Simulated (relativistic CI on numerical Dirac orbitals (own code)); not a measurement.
**Forbidden lines of Rn XXXV**

Computed by Dirac-Coulomb-Breit CI, orbitals from a KLI potential per configuration, model QED, unscaled Slater integrals (own radial code, finite nucleus).

CI space (outside the closed core [Ar] 3d10 4p6 4d10): 4s²4f⁶, 4s²4f⁵5s, 4s²4f⁵5p, 4s4f⁷, 4s²4f⁵6s. Levels of other configurations are missing.

| λ vac (Å) | Lower | Upper | Type | A (s⁻¹) | log gf |
| --- | --- | --- | --- | --- | --- |
| 859.20 | 4s²4f⁶ ⁷F2 [3] | 4s²4f⁶ ⁵G2 [23] | M1 | 2.31e+03 | -5.89 |
| 929.72 | 4s²4f⁶ ⁷F3 [4] | 4s²4f⁶ ⁵D3 [26] | M1 | 1.51e+03 | -5.86 |
| 1009.5 | 4s²4f⁶ ⁵D1 [2] | 4s²4f⁶ ³F2 [11] | M1 | 7.48e+03 | -5.24 |
| 1021.1 | 4s²4f⁶ ⁷F3 [4] | 4s²4f⁶ ⁵G2 [23] | M1 | 5.47e+03 | -5.37 |
| 1025.5 | 4s²4f⁶ ⁷F4 [6] | 4s²4f⁶ ⁵I5 [28] | M1 | 1.36e+03 | -5.63 |
| 1057.2 | 4s²4f⁶ ⁷F4 [6] | 4s²4f⁶ ⁵D3 [26] | M1 | 1.02e+04 | -4.92 |
| 1228.2 | 4s²4f⁶ ⁵G6 [5] | 4s²4f⁶ ³H5 [21] | M1 | 3.74e+03 | -5.03 |
| 1258.8 | 4s²4f⁶ ⁷F2 [3] | 4s²4f⁶ ³G3 [12] | M1 | 4.09e+03 | -5.17 |
| 1324.2 | 4s²4f⁶ ⁷F3 [4] | 4s²4f⁶ ⁵D2 [16] | M1 | 5.32e+03 | -5.16 |
| 1405.0 | 4s²4f⁶ ⁷F2 [3] | 4s²4f⁶ ³F2 [11] | M1 | 1.92e+03 | -5.55 |
| 1417.9 | 4s²4f⁶ ⁷F3 [4] | 4s²4f⁶ ³H4 [14] | M1 | 2.12e+03 | -5.24 |
| 1452.0 | 4s²4f⁶ ⁷F2 [3] | 4s²4f⁶ ⁷F1 [10] | M1 | 1.02e+04 | -5.01 |
| 1562.6 | 4s²4f⁶ ⁵D1 [2] | 4s²4f⁶ ⁷F0 [7] | M1 | 1.74e+04 | -5.20 |
| 1639.9 | 4s²4f⁶ ⁷F3 [4] | 4s²4f⁶ ³G3 [12] | M1 | 2.36e+03 | -5.18 |
| 1656.3 | 4s²4f⁶ ⁵G6 [5] | 4s²4f⁶ ⁵L7 [13] | M1 | 2.86e+03 | -4.75 |
| 1737.4 | 4s²4f⁶ ⁷F4 [6] | 4s²4f⁶ ³H4 [14] | M1 | 3.03e+03 | -4.91 |
| 1972.9 | 4s²4f⁶ ⁷F5 [8] | 4s²4f⁶ ⁷F5 [15] | M1 | 3.41e+03 | -4.66 |
| 2204.7 | 4s²4f⁶ ⁷F6 [9] | 4s²4f⁶ ⁵L6 [19] | M1 | 4.44e+03 | -4.38 |
| 2530.1 | 4s²4f⁶ ⁵D0 [1] | 4s²4f⁶ ⁵D1 [2] | M1 | 3.13e+03 | -5.04 |
| 2884.9 | 4s²4f⁶ ⁵G6 [5] | 4s²4f⁶ ⁷F6 [9] | M1 | 2.43e+03 | -4.40 |

Terms are leading LS components. Brackets give the number of a level in order of energy, since labels repeat. The list gives strong lines, with weight on those to low levels, among the lowest 200 of 2909 levels, so that lines to higher ones, which can be the strongest, are missing. Levels whose partners in the same complex of configurations lie outside the list can be far off, and so can their lines. Rates are taken at the computed energies, electric ones in the length gauge.

At this charge energies of transitions that change n are usually good to better than 1 %, and those within a shell (Δn = 0) to a few per cent. Terms inside the open d or f shell come out 10 to 20 % too wide with unscaled integrals.

LS names give the leading component of a level, which can be under half, so a name can repeat, a term be missing and a line seem to break the LS rules.

Timing: the run behind this took 2.4 s (wall time) on one thread (processor not recorded).
